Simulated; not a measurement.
All-electron atom: Ru+ in [Ar] 3d10 4s2 4p5 4d7 5p1 (not the ground configuration). Method: Dirac Kohn-Sham, OLYP, spin-unpolarised, spherical densities, finite nucleus; open shells fill j = l - 1/2 first; Fermi nuclear charge, rms radius 4.4809 fm; computed with a radial shooting solver on a logarithmic mesh with Libxc functionals.

Normalised radial functions P(r) = r R(r) (large component), r in bohr:

```
   r/bohr * 5p3/2 (the largest magnitude, 0.565, reaches the edge; | marks zero)
 0.005006                             *
 0.005781                             *
  0.00673                             *
 0.007772                             *
 0.009048                             *
  0.01045                             *
  0.01216                             |*
  0.01405                             |*
  0.01636                             |*
  0.01889                             |*
  0.02199                             | *
  0.02539                             | *
  0.02933                             | *
  0.03414                             |  *
  0.03943                             |  *
   0.0459                             |   *
  0.05301                             |   *
  0.06172                             |    *
  0.07127                             |    *
  0.08297                             |    *
  0.09583                             |   *
   0.1116                             |  *
   0.1288                             | *
     0.15                             *
   0.1732                           * |
   0.2017                         *   |
   0.2329                       *     |
   0.2711                      *      |
   0.3131                      *      |
   0.3645                       *     |
    0.421                          *  |
   0.4901                             |*
    0.566                             |    *
   0.6536                             |        *
   0.7609                             |          *
   0.8788                             |           *
    1.023                             |         *
    1.181                             |     *
    1.375                             *
    1.588                      *      |
    1.849               *             |
    2.136         *                   |
    2.486     *                       |
    2.871  *                          |
    3.343  *                          |
     3.86    *                        |
    4.494        *                    |
     5.19            *                |
    6.042                 *           |
    6.978                     *       |
    8.124                        *    |
    9.382                           * |
    10.92                            *|
    12.61                             *
```

5p3/2 (empty): eigenvalue -7.244 eV, 3 radial nodes at r = 0.152, 0.479, 1.38 bohr, <r> = 3.79 bohr, 90 % of the charge inside 5.70 bohr.

Time and hardware: the calculation behind this needed 0.17 s (wall time) on one thread (processor not recorded).
